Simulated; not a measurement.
**A relaxation, step by step**

C2H7AlO2, closed shell, PBE0-D4/def2-TZVP. Settings:

```yaml
hamiltonian: {xc: pbe0, dispersion: d4}
relax: {f_tol: 0.005, max_steps: 200}
```

Start, a step off a saddle point along its unstable mode:

Al1  (-0.157, -0.254, -0.203)
O2  (1.632, -0.162, -0.585)
O3  (-0.936, 1.062, -0.986)
C4  (0.036, 1.792, -0.156)
H5  (1.088, 0.981, -0.138)
C6  (-0.813, -1.788, 0.769)
H7  (1.920, -0.129, -1.501)
H8  (0.515, 2.601, -0.727)
H9  (-0.493, 2.258, 0.701)
H10  (-0.126, -2.081, 1.571)
H11  (-0.857, -2.629, 0.069)
H12  (-1.809, -1.651, 1.187)
(Å)

```csv
step,energy less the last (meV),largest force component (eV/Å)
1,2463.6,2.470
3,1375.1,1.554
5,611.5,1.334
7,234.1,0.327
9,72.7,0.381
11,43.9,0.266
13,8.0,0.083
15,4.7,0.020
17 (rejected trial),5.5,0.272
19,2.7,0.093
21,1.2,0.009
23 (rejected trial),2.2,0.175
25,0.8,0.004
27,0.5,0.016
29,0.3,0.005
31,0.2,0.034
33,0.0,0.010
35,0.0,0.003
```

Step 29, positions (Å) and forces (eV/Å):

```tsv
atom	x	y	z	Fx	Fy	Fz
Al1	0.155	-0.612	-0.057	0.001	0.002	0.002
O2	1.630	-0.949	-0.828	0.000	-0.001	0.000
O3	-0.394	0.973	0.133	0.002	-0.002	-0.002
C4	0.068	2.249	-0.182	0.000	0.001	0.000
H5	1.087	2.245	-0.592	-0.005	0.001	0.000
C6	-0.907	-2.077	0.624	0.001	0.001	-0.001
H7	2.222	-0.293	-1.191	-0.001	0.000	0.002
H8	-0.587	2.722	-0.922	0.002	0.000	0.003
H9	0.072	2.882	0.713	0.002	-0.002	-0.003
H10	-0.475	-2.471	1.548	0.000	0.000	-0.001
H11	-0.942	-2.905	-0.089	0.000	0.000	0.000
H12	-1.930	-1.764	0.843	-0.001	0.000	0.000
```

Last step (35):

```xyz
12
angstrom
Al 0.1598 -0.6117 -0.0491
O 1.6469 -0.9474 -0.7964
O -0.3957 0.9727 0.1284
C 0.0624 2.2487 -0.1917
H 1.0379 2.2383 -0.6971
C -0.9106 -2.0774 0.6166
H 2.2474 -0.2910 -1.1428
H -0.6494 2.7540 -0.8539
H 0.1641 2.8559 0.7146
H -0.4939 -2.4695 1.5492
H -0.9311 -2.9065 -0.0951
H -1.9377 -1.7661 0.8174
```

The run took about 35 s on 8 CPU threads of an Intel Xeon 6975P-C (shared host).
